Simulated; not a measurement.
He+, configuration 1s0.5 2s0.5 (fractional occupations, a model configuration).

Calculated with a radial shooting solver on a logarithmic mesh with Libxc functionals: Dirac Kohn-Sham, PBE, spin-unpolarised, spherical densities, point nucleus.

Energy parts (hartree):
total: -1.24700
kinetic: 1.23853
electron-nucleus: -2.48553
Hartree: 0.28867
exchange-correlation: -0.28867

Orbitals (lengths in bohr, moments of r in powers of bohr; r(max) is where P^2 peaks; r(90%) holds 90 % of the orbital's charge):
orbital,occ.,eigenvalue (hartree),r(max),r(90%),<1/r>
1s1/2,0.5,-1.74405,0.4851,1.31,2.046
2s1/2,0.5,-0.32595,2.842,5.01,0.4395
2p1/2,0,-0.29359,2.435,4.74,0.4254
2p3/2,0,-0.29357,2.435,4.74,0.4253

The highest occupied level is 2s1/2 at -8.870 eV. The density falls to 0.001 e/bohr^3 at r = 3.47 bohr. Summed over all electrons, <r^2> = 6.673 bohr^2, which gives a Langevin (diamagnetic) susceptibility term of -5.29 x 10^-6 cm^3/mol.

Run time: the run behind this took 0.04 s (wall time) on one thread (processor not recorded).
